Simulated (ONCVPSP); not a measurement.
**How hard is this Cu ONCV potential?**

copper (Cu), optimised norm-conserving Vanderbilt (ONCV), made with ONCVPSP 4.0.1 (LDA (Perdew-Zunger), fully relativistic). Core [Ne], reference 3s2 3p6 3d10 4s1. Waves: 3s+4s: rc 1.35 bohr, ncon 3, nbas 6, qcut 9.5 1/bohr, 2 projectors; 3p: rc 1.10 bohr, ncon 4, nbas 8, qcut 13.6 1/bohr, 2 projectors, debl 3.3 Ha; 3d: rc 0.80 bohr, ncon 3, nbas 8, qcut 22.7 1/bohr, 1 projector. Local part: polynomial inside 0.65 bohr (lpopt 5, dvloc0 0 Ha). Core correction: Teter function, fcfact 5.25, rcfact 1.15.

Open shells are filled in proportion to 2j + 1.

For each optimised wave give the share of its norm inside rc, the residual kinetic energy above qcut (Ha) and the cutoffs (Ha) for errors of 10, 1, 0.1 and 0.01 mHa per electron.

| wave | norm inside rc | residual KE | 10 mHa | 1 mHa | 0.1 mHa | 0.01 mHa |
| --- | --- | --- | --- | --- | --- | --- |
| 3s | 0.975 | 8.6e-07 | 12.6 | 16.9 | 31.4 | 37.9 |
| 4s | 0.050 | 3.4e-07 | 8.7 | 13.2 | 29.5 | 37.2 |
| 3p j=3/2 | 0.871 | 1.2e-08 | 37.2 | 48.1 | 58.0 | 66.8 |
| p projector 2 j=3/2 | 0.022 | 5.3e-09 | 23.9 | 35.5 | 45.9 | 54.9 |
| 3p j=1/2 | 0.879 | 1.3e-08 | 38.4 | 49.7 | 59.9 | 68.8 |
| p projector 2 j=1/2 | 0.022 | 4.5e-09 | 24.9 | 36.6 | 47.3 | 56.6 |
| 3d j=5/2 | 0.449 | 1.6e-05 | 130.9 | 163.1 | 191.9 | 569.0 |
| 3d j=3/2 | 0.455 | 1.3e-05 | 125.9 | 154.8 | 180.6 | 449.9 |

The occupied waves need 163 Ha and 192 Ha for 1 and 0.1 mHa. 3 of 4 tests not solved or not reliable.

Timing: the ONCVPSP run behind this needed 5.6 s (wall time) on one thread (processor not recorded).
